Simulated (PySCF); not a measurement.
C4H11BO2: core ionisation energies

Species: C4H11BO2.
Structure used (PBE0-D3(BJ)/def2-SVP), in Å, numbered top down from 1:
```xyz
18
C4H11BO2 angstrom
C      1.8076   -1.0986    0.1261
C      1.0286    0.0906    0.6655
C     -0.1049    0.5542   -0.2541
C     -0.8212    1.7807    0.3180
B     -1.1596   -0.6052   -0.4954
O     -1.5877   -1.0080   -1.7308
O     -1.6995   -1.2265    0.5873
H      2.2505   -0.8771   -0.8591
H      1.1596   -1.9826    0.0087
H      2.6290   -1.3847    0.8006
H      0.6009   -0.1658    1.6499
H      1.7182    0.9356    0.8430
H      0.3439    0.8383   -1.2267
H     -0.1132    2.6012    0.5235
H     -1.5872    2.1714   -0.3713
H     -1.3254    1.5320    1.2652
H     -1.1530   -0.5301   -2.4421
H     -2.3394   -1.8981    0.3263
```

Computed, not measured: delta-SCF UKS SCAN, pcX-2 on the ionised atom, pcseg-1 elsewhere, spin-free X2C in PySCF. Vertical ΔSCF values, vacuum level as zero.

Problem. List the computed XPS lines with their assignment.

Solution. 
```
atom(s)                environment  level  binding energy (eV)  above the level's lowest (eV)  count
  O6/O7         boron-bound oxygen   O 1s               539.01                           0.00      2
     C1              methyl carbon   C 1s               290.41                          +0.47      1
     C4              methyl carbon   C 1s               290.39                          +0.45      1
     C2           chain CH2 carbon   C 1s               290.28                          +0.34      1
     C3  sp3 carbon bound to boron   C 1s               289.94                           0.00      1
     B5     three-coordinate boron   B 1s               196.95                           0.00      1
```

The listed C 1s values span 0.47 eV, from C3 (bonded to 2 C, H and B) to C1 (bonded to C and 3 H). The widest gap between neighbouring values is 0.34 eV, between 289.94 and 290.28 eV. The values 290.39 and 290.41 eV lie too close for their order to be trusted.

Problem. What is the longest wavelength that can ionise C 1s of C1 vertically?

Solution. λ = hc/E = 12398.42 eV Å / 290.41 eV = 42.693 Å.

Topologically equivalent atoms share the value of their first member; where this conformer doesn't relate them by symmetry, their own values could differ. Geometry: PBE0-D3(BJ)/def2-SVP, one conformer, isolated molecule.

The run took 2.3 min of wall time on Arm Neoverse N1, one thread, shared host with 64 logical CPUs at a one-minute load of 58, and the process peaked at 0.76 GiB of memory.
